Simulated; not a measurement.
Program: an electronic-structure code.

Input file:

```yaml
crystal:
  periodic: [false, false, false]
  atoms:
    - { symbol: W, position_ang: [0.100619, 0.11144, -0.290742] }
    - { symbol: H, position_ang: [0.325193, -0.555651, 1.243084] }
    - { symbol: Cl, position_ang: [2.400308, 0.078414, -0.245628] }
    - { symbol: Cl, position_ang: [0.191214, 2.318131, -1.020129] }
    - { symbol: Cl, position_ang: [-1.91328, 0.483117, 0.742199] }
    - { symbol: Cl, position_ang: [0.121011, -2.310672, -0.136362] }
    - { symbol: Cl, position_ang: [-0.69611, -0.504514, -2.36267] }
    - { symbol: F, position_ang: [0.734644, 1.635366, 1.818766] }
    - { symbol: H, position_ang: [0.250619, 0.21144, -0.290742] }
basis:
  gaussian: { orbitals: def2-SVP }
hamiltonian:
  xc: pbe
neb:
  order_check: false
  images: 7
  f_tol: 0.05
  max_iterations: 8
  optimiser: fire
  climbing: true
  final_atoms:
    - { symbol: W, position_ang: [0.26179255, 0.34610104, -0.69018453] }
    - { symbol: H, position_ang: [-0.00688869, -0.28021877, 3.85579615] }
    - { symbol: Cl, position_ang: [2.40568091, 0.22498478, -1.56629331] }
    - { symbol: Cl, position_ang: [0.1082683, 2.55561273, -1.37761204] }
    - { symbol: Cl, position_ang: [-1.83176701, 0.50849974, 0.29110619] }
    - { symbol: Cl, position_ang: [0.46532276, -1.82241881, 0.10269649] }
    - { symbol: Cl, position_ang: [-0.6543882, -0.39517267, -2.67034811] }
    - { symbol: F, position_ang: [1.01504424, 0.9573148, 0.9283775] }
    - { symbol: H, position_ang: [0.39493615, 0.15339717, 3.36336267] }
  initial_path: idpp
```

Launched with:

```bash
$ dft run input.yaml --threads 4 --pin off --max-ram 5120MiB --backend cpu --events-out ev --progress --plain --runs-dir out
```

**Question.** What happens when this is run, and what is wrong with the input?

**Answer.** The last atom was typed 0.18 Å from the first. The program accepted the input, but its numbers aren't properties of this system. The calculation hadn't finished when its time ran out.

```
WARN: NEB end point (image 0): max|allowed force component| = 5.172e3 eV/Å (the criterion of neb.relax_end_points is 1.000e-2). That is over neb.f_tol: it is no minimum, so the barrier can be far off. Relax it first
NEB end point (image 8): max|allowed force component| = 2.259e-2 eV/Å (the criterion of neb.relax_end_points is 1.000e-2)
NEB iter   1: max|band force component| = 1.856e2 eV/Å  barrier→ = 0.0000 eV  barrier← = 844.3962 eV  Δτ_max = 0.2000 Å  (2295 SCF iters)
NEB iter   2: max|band force component| = 2.419e1 eV/Å  barrier→ = 0.0000 eV  barrier← = 844.3962 eV  Δτ_max = 0.2000 Å  (305 SCF iters)
NEB iter   3: max|band force component| = 6.397e0 eV/Å  barrier→ = 0.0000 eV  barrier← = 844.3962 eV  Δτ_max = 0.1090 Å  (308 SCF iters)
Error: SIGTERM received: run cancelled behind 788 evaluations of the mean field
```

Time and hardware: the PBE/def2-SVP path search behind this (9 atoms in its input) was stopped at its time limit after 90 s of wall time on 4 threads of Arm Neoverse V2, with a peak memory of 0.28 GiB. The host was shared with other jobs. The program was a development build.
